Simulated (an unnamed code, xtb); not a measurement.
# Ranking isomers of CH5FSi2

10 gas-phase structures of CH5FSi2, found in a search over its isomers (lower ones may exist). Each was relaxed with GFN2-xTB; where two conformers were screened, the lower at r2SCAN-D4/def2-SVP is listed:

A. `C=[SiH][SiH2]F`, a singlet
B. `F/[SiH]=C\[SiH3]`, a singlet
C. `F[SiH2]C[SiH]`, a singlet
D. `F[Si]C[SiH3]`, a singlet
E. a singlet given by its coordinates
F. `C[Si@H](F)[SiH]`, a singlet
G. `F/[SiH]=C/[SiH3]`, a singlet
H. `C[SiH2][Si]F`, a singlet
I. `C[Si][SiH2]F`, a singlet
J. `F[SiH2]C=[SiH2]`, a singlet

E (Å):

```xyz
9

C    -2.6290    0.1190   -1.5985
F    -0.6643   -0.6554    1.7556
Si   -1.2919    1.1949   -0.7650
Si    0.1322    0.1783    0.5979
H    -2.1919   -0.5442   -2.3422
H    -3.3698    0.7334   -2.1051
H    -3.1519   -0.4954   -0.8701
H    -0.5696    1.7908   -1.9152
H     1.0465    0.8866    1.5002
```

Close contacts (Å): C1–Si3 1.91, F2–Si4 1.63, Si3–Si4 2.22, C1–H5 1.09, C1–H6 1.09, C1–H7 1.09, Si3–H8 1.48, Si4–H9 1.47.

Task: Make a reasoned guess at their ranking by r2SCAN-D4/def2-SVP single-point energy.

Result: Calculated order at r2SCAN-D4/def2-SVP: D (0.000), J (0.052), G (0.273), B (0.292), C (0.351), E (0.387), A (0.405), H (0.426), F (0.775), I (0.821) eV. Less than 1 kcal/mol parts G and B; C and E; E and A; A and H, so the order within those pairs means little.

Energies above the lowest of each column, in eV; the last columns are at B3LYP-D3(BJ)/def2-SVP geometries and were run for some of them only (a dash: not run or not comparable):

```
structure  GFN2-xTB  HF/STO-3G  r2SCAN-D4/def2-SVP  B3LYP-D3(BJ)/def2-SVP  CCSD(T)/def2-SVP + ΔMP2/def2-TZVPP
        D     0.214      0.000               0.000                  0.000                               0.000
        J     0.000      1.944               0.052                  0.216                               0.123
        G     0.267      2.049               0.273                  0.383                                   –
        B     0.245      2.063               0.292                  0.410                                   –
        C     0.327      0.703               0.351                  0.368                                   –
        E     0.502      1.587               0.387                      –                                   –
        A     0.426      1.895               0.405                      –                                   –
        H     0.169      0.212               0.426                      –                                   –
        F     0.247      1.152               0.775                      –                                   –
        I     0.111      0.961               0.821                      –                                   –
```

CCSD(T)/def2-SVP + ΔMP2/def2-TZVPP puts D lowest of those it was run on; GFN2-xTB picks J. Some further structures that were screened fall inside this span and aren't listed. Flexible structures stand in one conformer each, not always the lowest. Frequencies (B3LYP-D3(BJ)/def2-SVP) were run for D, J alone. ΔMP2 is the change of the MP2 energy from the smaller to the larger basis.

Over these structures GFN2-xTB departs from r2SCAN-D4/def2-SVP by 0.223 eV on average once a common shift is removed. The r2SCAN-D4/def2-SVP energy: about 1.9 s on a shared host (unnamed code).

Hardware for the timed run behind this: one thread of Intel Xeon Platinum 8488C (Sapphire Rapids). The machine was shared with other jobs.
